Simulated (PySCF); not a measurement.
Molecule: `InChI=1S/CH5F3OSi2/c2-1(3,4)7-5-6/h7H2,6H3`.

Atoms are numbered as in `[F:1][C:2]([F:3])([F:4])[SiH2:5][O:6][SiH3:7]`; H(Xn) means a hydrogen on atom n.

Spin–spin couplings on one PBE0-D3(BJ)/def2-SVP geometry, PySCF 2.14.0 with density-fitted response routines, gas phase, non-relativistic, equivalent pairs averaged (spin–dipole term only in couplings to heteroatoms); isotopes $^{29}$Si, $^{1}$H, $^{19}$F, $^{13}$C, $^{17}$O; basis pcJ-1.

**Question.** How do the couplings (Hz) change with the functional? Times are CPU seconds on shared hosts with different chips, so compare them loosely.

**Answer.** 
```tsv
functional	functions	$^{1}J$(Si5,H(Si5))	$^{1}J$(Si7,H(Si7))	$^{1}J$(F1,C2)	$^{1}J$(C2,Si5)	$^{1}J$(Si5,O6)	$^{1}J$(O6,Si7)	$^{2}J$(F1,F3)	core-s
HF	247	-297.8	-278.2	-229.5	-157.7	9.0	4.5	328.8	57
LDA	247	-213.2	-198.0	-411.0	-86.7	-30.9	-29.9	-8.5	27
PBE	247	-233.0	-218.9	-419.5	-101.4	-28.5	-27.7	28.1	42
KT2	247	-265.4	-248.2	-422.1	-96.3	-28.3	-26.9	-12.7	44
PBE0	247	-243.3	-227.0	-376.0	-109.9	-19.7	-20.2	109.5	71
B97-2	247	-253.4	-238.8	-373.8	-122.2	-13.6	-13.5	81.2	76
BHandHLYP	247	-276.1	-257.1	-328.7	-123.5	-11.4	-13.4	187.9	80
CAM-B3LYP	247	-258.7	-240.6	-366.9	-111.7	-17.4	-18.4	108.8	95
```

Hardware used for the timed runs behind this: one thread of Arm Neoverse V1 or Arm Neoverse V2. The machines were shared with other jobs.
